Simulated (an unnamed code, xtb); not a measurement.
One start, two levels: C3H6Ge (intended: SMILES C#C[CH2][GeH3]), all coordinates scaled by 0.85.

```xyz
10

C     -0.3560     1.6221    -1.1821
C      0.1340     0.8636    -0.6975
C      0.7298    -0.0567    -0.1098
Ge    -0.3483    -0.9274     0.7920
H     -0.7863     2.2878    -1.6074
H      1.3901     0.3072     0.4565
H      1.1373    -0.6231    -0.7440
H      0.2868    -1.9006     1.4125
H     -1.2704    -1.4367     0.0007
H     -0.9170    -0.1363     1.6789
```
Charge 0, spin multiplicity 1.

With GFN2-xTB as run in xtb the first stationary point (minimum) lies 195.1 kcal/mol below the start; the intended bonds are there; point group Cs.

Problem. What does PBE0/def2-TZVP, restricted (unnamed code) give from the same start?

Solution. The same connectivity: the first stationary point (minimum) lies 197.2 kcal/mol below the start; the intended bonds are there; point group Cs.
Distances (Å): C1–C2 1.202, C1–H5 1.064, C2–C3 1.443, C3–Ge4 1.978, C3–H6 1.093, C3–H7 1.093, Ge4–H8 1.539, Ge4–H9 1.535, Ge4–H10 1.535; angles (°): C2–C1–H5 179.4, C1–C2–C3 178.1, C2–C3–Ge4 111.3, C2–C3–H6 110.9, C2–C3–H7 110.9, Ge4–C3–H6 108.1, Ge4–C3–H7 108.1, H6–C3–H7 107.5, C3–Ge4–H8 108.8, C3–Ge4–H9 109.3, C3–Ge4–H10 109.3, H8–Ge4–H9 109.7, H8–Ge4–H10 109.7, H9–Ge4–H10 110.0.  Bonds are judged by distance (1.2 times the sum of covalent radii, 1.32 for bridging hydrogen, 1.5 where pieces are held stiffly; atoms across a flat four-ring of two O, N, S or halogen bridges, and doubly bridged s-block atoms, are not joined).
